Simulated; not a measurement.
The numbers below are computed, except where a source is named.
Fe3+, configuration [Ar] 3d5. Code: a radial shooting solver on a logarithmic mesh with Libxc functionals. Model: Dirac Kohn-Sham, PBEsol, spin-unpolarised, spherical densities, finite nucleus; open shells fill j = l - 1/2 first; Fermi nuclear charge, rms radius 3.7377 fm.

Unscreened Slater integrals over Kohn-Sham orbitals (hartree). Large and small components are both included.

F0(3d5/2,3d5/2): 0.93116
F2(3d5/2,3d5/2): 0.43490
F4(3d5/2,3d5/2): 0.27135
F0(3d5/2,3d3/2): 0.93283
F2(3d5/2,3d3/2): 0.43562
G2(3d5/2,3d3/2): 0.43528
G4(3d5/2,3d3/2): 0.27159
F0(3d5/2,3p3/2): 0.99032
F2(3d5/2,3p3/2): 0.47110
G1(3d5/2,3p3/2): 0.58307
G3(3d5/2,3p3/2): 0.35455
F0(3d5/2,3p1/2): 0.99510
G3(3d5/2,3p1/2): 0.35608
F0(3d3/2,3d3/2): 0.93452
F2(3d3/2,3d3/2): 0.43636
F0(3d3/2,3p3/2): 0.99222
F2(3d3/2,3p3/2): 0.47195
G1(3d3/2,3p3/2): 0.58382
G3(3d3/2,3p3/2): 0.35504
F0(3d3/2,3p1/2): 0.99703
G1(3d3/2,3p1/2): 0.58736
F0(3p3/2,3p3/2): 1.0647
F2(3p3/2,3p3/2): 0.53331
F0(3p3/2,3p1/2): 1.0703
G2(3p3/2,3p1/2): 0.53560
F0(3p1/2,3p1/2): 1.0759

Cost: the calculation behind this needed 0.07 s on one thread (processor not recorded).
